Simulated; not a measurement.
Reactions of CH$_{5}$NSSi (`N[SiH2]C=S`).

Program: an electronic-structure code. Geometries: PBE0-D4/def2-TZVP. ΔE: electronic, gas phase. CBS: MP2 limit from def2 TZ/QZ plus the TZ coupled-cluster correction, frozen cores. This one scheme is used for every species. Each species was taken in one conformer, which may not be the lowest.

```
                                               reaction  CCSD(T)/CBS(def2) (kcal/mol)
                           `N[SiH2]C=S` → `NC1[SiH2]S1`                             ?
            `N[SiH2]C=S` + `OCO` → `N[SiH2]OCO` + `C=S`                         -23.3
                          `N[SiH2]C=S` → `NC([SiH3])=S`                           7.6
`N[SiH2]C=S` + `CS[SiH2]O` → `CS[SiH2][SiH2]N` + `OC=S`                          31.5
                  `N[SiH2]C=S` + H₂ → `[SiH3]C=S` + NH₃                           7.9
```

Fill in the missing values. (Best estimate.)

The program gave: `N[SiH2]C=S` → `NC1[SiH2]S1`: +6.3 kcal/mol.

Largest T1 diagnostic: 0.018, for `NC([SiH3])=S`.

Wall times of runs on species here: PBE0-D4/def2-TZVP vibrational analysis (9 runs), 0.15 s to 3 min each. They ran on 2 threads of various AMD EPYC, Arm Neoverse and Intel Xeon processors (where recorded). Some shared hosts; development build.
